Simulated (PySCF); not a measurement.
Telling isomers of C6H8O3 apart by NMR

Fast rotation and ring inversion assumed for equivalent nuclei, non-relativistic, one computed conformer, in vacuum. GFN2-xTB structure; shieldings: GIAO PBE0/pcSseg-1; PySCF 2.14.

Chemical shifts δ = σref − σ; ¹H (σref 31.72) and ¹³C (σref 186.93) against TMS, all at this level. Where no couplings were computed, multiplicities follow the n + 1 count of equivalent neighbours, and m marks all less simple cases (inequivalent or close neighbours, rings, F or P nearby). Acid and N–H amide carbonyl carbons lie up to 10 ppm further downfield in solution (hydrogen bonding). Shifts are as computed. Against solution values, carbons near 30 ppm lie about +3 ppm off and those near 130 ppm about +5 ppm. Of 1211 compounds with measured shifts, 218 miss one by over three times the rms of a fit or turn the order of signals round; such compounds aren't used in these exercises. OH and NH positions are gas-phase values without hydrogen bonding to other molecules.

(1) Tabulate the signals of `CC1=C[C@@H](OC=O)OC1`, `C=C1[C@@H](C(=O)O)[C@H]1OC` and their relative energies.

(2) What is the quickest way to tell CC1=C[C@@H](OC=O)OC1 from C=C1[C@@H](C(=O)O)[C@H]1OC?

Answers

(1) 
| SMILES | carbon types | δC | δH | E rel. (kcal/mol) |
| --- | --- | --- | --- | --- |
| CC1=C[C@@H](OC=O)OC1 | 1×C 3×CH 1×CH2 1×CH3 | 164.3, 153.4, 128.3, 104.3, 82.6, 15.1 | 8.14 (s, 1H), 7.72 (m, 1H), 5.65 (d, 1H), 4.95 (m, 1H), 4.67 (m, 1H), 2.02 (s, 3H) | 0.0 |
| C=C1[C@@H](C(=O)O)[C@H]1OC | 2×C 2×CH 1×CH2 1×CH3 | 173.6, 141.4, 117.4, 64.6, 60.3, 25.8 | 6.25 (br s, 1H), 6.07 (br s, 1H), 5.97 (br s, 1H), 3.97 (m, 1H), 3.49 (s, 3H), 2.27 (m, 1H) | 32.4 |

Energies are electronic energies at PBE0/pcSseg-1 on these geometries, without zero-point or thermal terms, each for the one conformer computed, which needn't be the lowest.

(2) Both give the same number of carbon signals, but DEPT or the intensities differ. The first has an ester carbonyl carbon (CH) at 164.3 ppm, the second a three-membered-ring carbon (CH) at 25.8 ppm. Their most deshielded carbons lie at 164.3 and 173.6 ppm. In the proton spectra the most deshielded non-exchanging signals are 8.14 (s, 1H) and 6.25 (br s, 1H).

Run times: of two timed runs behind this (PBE0/pcSseg-1 NMR shielding; inputs of 17 atoms), the shorter took 27 s of wall time and the longer 52 s, on one thread of Intel Xeon Platinum 8259CL (where recorded). Some hosts were shared, so the times are rough.
